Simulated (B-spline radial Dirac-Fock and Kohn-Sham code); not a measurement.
# U⁶⁺: scattering cross sections and density moments

System: the U⁶⁺ ion, configuration [Xe] 4f14 5d10 6s2 6p6.

Input file task.json (cfg lists n, l and occupation; rrms is the nuclear radius in fm):

```json
{"items": [{
  "Z": 92,
  "q": 6,
  "cfg": [[1, 0, 2], [2, 0, 2], [2, 1, 6], [3, 0, 2], [3, 1, 6], [3, 2, 10], [4, 0, 2], [4, 1, 6], [4, 2, 10], [4, 3, 14], [5, 0, 2], [5, 1, 6], [5, 2, 10], [6, 0, 2], [6, 1, 6]],
  "A": 238,
  "rrms": 5.8571,
  "do": ["scatter"],
  "s": [0.0, 0.05, 0.1, 0.15, 0.2, 0.25, 0.3, 0.35, 0.4, 0.45, 0.5, 0.6, 0.7, 0.8, 0.9, 1.0, 1.1, 1.2, 1.4, 1.6, 1.8, 2.0, 2.5, 3.0, 3.5, 4.0, 5.0, 6.0],
  "pz": [0, 0.1, 0.14, 0.19, 0.27, 0.37, 0.51, 0.71, 0.98, 1.4, 1.9, 2.6, 3.6, 5.0, 6.9, 9.6, 13.0, 18.0, 26.0, 35.0, 49.0],
  "hv_scatter": [1000, 2000, 8047.8, 17479.3, 20000, 50000, 100000, 500000]
}]}
```

Command: `python xray_run.py task.json out`

These are calculated numbers from a radial atomic solver; the model is configuration-average Dirac-Fock orbitals.

```
Sum of ⟨r⟩                          : 41.38 bohr
Sum of ⟨r²⟩                         : 40.51 bohr²
Sum of ⟨1/r⟩                        : 783.68 per bohr
Langevin diamagnetic susceptibility : -32.1 × 10⁻⁶ cm³/mol
Lamb shielding (α²/3)Σ⟨1/r⟩         : 13910 ppm
```

Coherent scattering is the Thomson cross section weighted by f₀², without anomalous dispersion; incoherent scattering is Klein-Nishina weighted by S. The Lamb formula is the non-relativistic shielding expression. Electron correlation is left out.

```
hν (keV)  coherent (b)  incoherent (b)  incoherent per electron (b)
       1          4813          0.5920                      0.00688
       2          4528           2.031                       0.0236
  8.0478          2547           11.66                        0.136
 17.4793          1238           20.98                        0.244
      20          1056           22.64                        0.263
      50         302.6           32.45                        0.377
     100         99.29           34.71                        0.404
     500         5.528           24.11                        0.280
```

Incoherent scattering overtakes coherent scattering between 100 and 500 keV.
